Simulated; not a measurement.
`CCc1cccc(C(=O)O)c1`, one more setting.

```yaml
crystal:
  periodic: [false, false, false]
  atoms:
    - {symbol: C, position_ang: [-1.108157, 0.289588, -2.472233]}
    - {symbol: C, position_ang: [-1.370180, 0.870216, -1.221827]}
    - {symbol: C, position_ang: [-0.747363, 0.193949, -0.191534]}
    - {symbol: C, position_ang: [-1.329270, -0.778985, 0.403989]}
    - {symbol: C, position_ang: [-0.742851, -1.433889, 1.329558]}
    - {symbol: C, position_ang: [0.441513, -1.125392, 1.675909]}
    - {symbol: C, position_ang: [1.035829, -0.154836, 1.090846]}
    - {symbol: C, position_ang: [2.301320, 0.149763, 1.488904]}
    - {symbol: O, position_ang: [2.860104, -0.382400, 2.283543]}
    - {symbol: O, position_ang: [2.792523, 1.101462, 0.867258]}
    - {symbol: C, position_ang: [0.441776, 0.498040, 0.164540]}
    - {symbol: H, position_ang: [-1.568335, 0.794936, -3.209048]}
    - {symbol: H, position_ang: [-0.121704, 0.284500, -2.664985]}
    - {symbol: H, position_ang: [-1.427553, -0.663126, -2.499528]}
    - {symbol: H, position_ang: [-1.063420, 1.828653, -1.225448]}
    - {symbol: H, position_ang: [-2.363343, 0.885795, -1.059495]}
    - {symbol: H, position_ang: [-2.260644, -1.024603, 0.139581]}
    - {symbol: H, position_ang: [-1.215535, -2.185388, 1.783420]}
    - {symbol: H, position_ang: [0.921259, -1.618225, 2.396560]}
    - {symbol: H, position_ang: [3.609302, 1.215346, 1.200248]}
    - {symbol: H, position_ang: [0.914729, 1.254592, -0.280249]}
basis:
  gaussian: {orbitals: def2-mTZVP, fitting: {mean_field: def2-universal-jkfit}}
hamiltonian: {xc: {name: B2GP-PLYP}}
output: {forces: true}
```

```sh
$ dft run in.yaml --threads 4 --pin off --events-out ev --progress --plain --max-ram 66560MiB --backend cpu
```

Output, abridged:

```
Functional definition: B2GP-PLYP
1009 factors; integrals over basis functions are off by at most 8.8e-1 eV
mean field evaluation 1: about -13542.0281 eV, gradient 7.8e1 eV
mean field evaluation 2: about -13542.0292 eV, gradient 7.8e1 eV
mean field evaluation 4: about -13554.2127 eV, gradient 6.8e0 eV
mean field evaluation 8: about -13554.3063 eV, gradient 6.1e-2 eV
mean field evaluation 16: about -13554.3063 eV, gradient 6.9e-5 eV
mean field -13554.30625406 eV, -498.1115673981 hartree, gradient 4.3e-6 eV, S^2 0.000000; 0 other end points of the search recorded, 0 dependent functions left out
11 core orbitals not correlated: weight in the atoms' cores, before any rotation towards them, 1.000 or more for the frozen orbitals, at most 0.000 for the correlated occupied ones
reference -13554.30641693 eV, -498.1115733832 hartree; 29, 29 occupied and 209, 209 virtual orbitals, 1009 factors
second order -48.47194443 eV of doubles, -0.00000000 eV of singles
Total energy: -13571.75631692 eV, -498.7528453800 hartree
Atom 0 at    -1.108157     0.289588    -2.472233 Å, force     0.048109    -0.247378    -0.959186 eV/Å
Atom 1 at    -1.370180     0.870216    -1.221827 Å, force    -0.837856     1.100378    -0.204665 eV/Å
Atom 2 at    -0.747363     0.193949    -0.191534 Å, force    -1.448022     1.561297    -1.661701 eV/Å
Atom 3 at    -1.329270    -0.778985     0.403989 Å, force    -3.507118    -1.032304    -0.955594 eV/Å
Atom 4 at    -0.742851    -1.433889     1.329558 Å, force    -2.029543    -3.164615     1.800624 eV/Å
Atom 5 at     0.441513    -1.125392     1.675909 Å, force     1.691153    -2.053253     2.818203 eV/Å
Atom 6 at     1.035829    -0.154836     1.090846 Å, force     1.684251     0.418693     0.418199 eV/Å
Atom 7 at     2.301320     0.149763     1.488904 Å, force    -4.339862     2.100950    -4.261139 eV/Å
Atom 8 at     2.860104    -0.382400     2.283543 Å, force     7.007485    -6.828337    10.111842 eV/Å
Atom 9 at     2.792523     1.101462     0.867258 Å, force    -1.262890     5.367702    -5.669827 eV/Å
Atom 10 at     0.441776     0.498040     0.164540 Å, force     1.679364     2.677073    -1.591052 eV/Å
Atom 11 at    -1.568335     0.794936    -3.209048 Å, force    -1.619698     1.737717    -2.836337 eV/Å
Atom 12 at    -0.121704     0.284500    -2.664985 Å, force     3.601748    -0.065419    -0.840926 eV/Å
Atom 13 at    -1.427553    -0.663126    -2.499528 Å, force    -1.143262    -3.508875    -0.238418 eV/Å
Atom 14 at    -1.063420     1.828653    -1.225448 Å, force     0.989678     3.573932    -0.035511 eV/Å
Atom 15 at    -2.363343     0.885795    -1.059495 Å, force    -3.658520     0.202587     0.554564 eV/Å
Atom 16 at    -2.260644    -1.024603     0.139581 Å, force    -3.634307    -0.963002    -1.005932 eV/Å
Atom 17 at    -1.215535    -2.185388     1.783420 Å, force    -1.862876    -2.947987     1.783687 eV/Å
Atom 18 at     0.921259    -1.618225     2.396560 Å, force     1.800820    -1.962283     2.813601 eV/Å
Atom 19 at     3.609302     1.215346     1.200248 Å, force     5.071648     1.093195     1.708656 eV/Å
Atom 20 at     0.914729     1.254592    -0.280249 Å, force     1.769697     2.939929    -1.749089 eV/Å
Dipole moment:    -0.274933     0.182404    -0.331598 e Å
```

Run time 20 s (4 threads of an AMD EPYC 7R13 on a shared host); peak host memory 1.1 GiB.
